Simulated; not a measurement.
## Match the barriers

Saddle point of CH₆BClO, closed shell (CH₅BO ([BH2][O][CH3]) + HCl → BH₂Cl ([BH2][Cl]) + CH₄O ([CH3][OH]) (still joined by a long B–O bond); bonds formed: B1–Cl7, O2–H6; bonds broken: H6–Cl7; bonds weakened to dative contacts: B1–O2), PBE0-D4/def2-TZVP structure:

```xyz
10
angstrom
B -0.8456 0.6839 -0.5926
O -0.2874 0.1260 0.6358
C 0.3835 -1.1313 0.5364
H -0.7340 0.0289 -1.5833
H -1.7036 1.4891 -0.4252
H 0.5608 1.0838 0.4551
Cl 0.9805 2.0659 -0.5833
H 0.8150 -1.3557 1.5108
H -0.3388 -1.9021 0.2682
H 1.1697 -1.0884 -0.2217
```

Computed with an electronic-structure code (basis: def2-TZVPP, with def2-QZVPP for the basis limit); correlated methods freeze the cores. B3LYP uses VWN-RPA correlation. Extrapolation: Hartree–Fock as exp(−7.88 √X), correlation as X^−2.97. Four methods, as single points on the PBE0-D4 structures, gave these electronic barriers from the start structure: 0.428, 0.942, 1.055, 1.427 eV.

**Question.** The methods were, in alphabetical order, B3LYP-D4, BHLYP-D4, HF, SPW92. Which gave which? (A judgement: the text doesn't fix the answer.)

**Answer.** The calculation gives: SPW92 0.428; B3LYP-D4 0.942; BHLYP-D4 1.055; HF 1.427 eV. For comparison, CCSD(T) at an estimated basis limit (MP2 extrapolated from triple and quadruple zeta, plus CCSD(T) − MP2 in triple zeta) gives 0.920 eV.

T1 diagnostic: at most 0.013.

Hydrogen chloride, the by-product of chloride precursors, can attack films and sites by steps of this kind.

Labels in which every atom is bracketed show which atoms are joined, not bond orders.

For scale, one of the runs: CCSD(T)/def2-TZVPP, 219 basis functions, launched by `dft run in.yaml --threads 4 --pin off --events-out ev --progress --plain --max-ram 9574MiB`. The run took 88 s on 4 CPU threads of an Intel Xeon (shared host), with 3.4 GiB of host memory at its peak.
